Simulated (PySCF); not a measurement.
Induced dipoles and field energies

Species: C₂H₇NOSi.
Structure used (GFN2-xTB), in Å, numbered top down from 1:
```xyz
12
C2H7NOSi angstrom
C      2.272   -0.536   -0.815
N      1.205   -0.497   -0.173
Si     0.334    0.720    0.695
O     -1.175    0.796    0.113
C     -2.124   -0.217   -0.023
H      2.937    0.318   -0.976
H      2.596   -1.476   -1.260
H      0.689    2.123    0.532
H      0.420    0.205    2.062
H     -2.957    0.178   -0.606
H     -1.704   -1.085   -0.534
H     -2.491   -0.529    0.959
```

Level: CAM-B3LYP/def2-SVPD (PySCF); nuclei fixed, core orbitals frozen in the response. Permanent dipole (1.002, -0.542, -0.509) D (1 au = 2.5417 D). Static polarisability (au):

```
x   72.10 -1.79 -8.15
y   -1.79 57.67  4.41
z   -8.15  4.41 56.26
```

Only the terms in μ and α are kept: μ(F) = μ + αF and ΔE = −μ·F − ½ F·αF.

(1) A field of 0.008 au (0.411 V/Å) is applied along each axis in both senses. Find the induced dipole, the size of the total dipole and the two energy terms.

(2) For the field (0.0064, -0.0040, -0.0024) au, what is the induced dipole, and what angle does it make with the field?

(3) At what field along the permanent dipole would the induced dipole along it equal the permanent one, in this linear picture?

(4) What field makes μF equal to kT at 200 K?

(5) A unit point charge sits 6 Å away. Estimate the induction energy −αe²/2R⁴ with the mean polarisability, treating the molecule as a point.

Results:

(1) 
```csv
field along,induced x (D),induced y (D),induced z (D),total size (D),−μ·F (kJ/mol),−½F·αF (kJ/mol)
+x,1.466,-0.036,-0.166,2.623,-8.280,-6.058
−x,-1.466,0.036,0.166,0.767,+8.280,-6.058
+y,-0.036,1.173,0.090,1.227,+4.479,-4.845
−y,0.036,-1.173,-0.090,2.092,-4.479,-4.845
+z,-0.166,0.090,1.144,1.143,+4.206,-4.727
−z,0.166,-0.090,-1.144,2.120,-4.206,-4.727
```

(2) αF = (1.241, -0.642, -0.521) D, at 5.2° to the field. The polarisability along this direction, F·αF/F², is 73.77 au, against a mean of 62.01 au.

(3) The polarisability along the dipole is 74.89 au, so F = 0.4909 au / 74.89 au = 0.0066 au = 0.34 V/Å; higher-order terms are ignored.

(4) kT = 0.6334 × 10⁻³ Eh, so F = 0.00129 au = 6.63 MV/cm.

(5) R = 11.34 bohr, so the energy is −62.0/(2 × 11.34⁴) Eh = -4.93 kJ/mol. The charge–dipole term at its most favourable orientation, −μe/R², is -10 kJ/mol.

Geometry: GFN2-xTB, one conformer, isolated molecule.

The TDDFT CAM-B3LYP/def2-SVPD run behind this (12 atoms in its input) took 33 s (wall time) on one thread of Arm Neoverse N1, with a peak memory of 0.72 GiB. The host was shared with other jobs, which can slow a run.
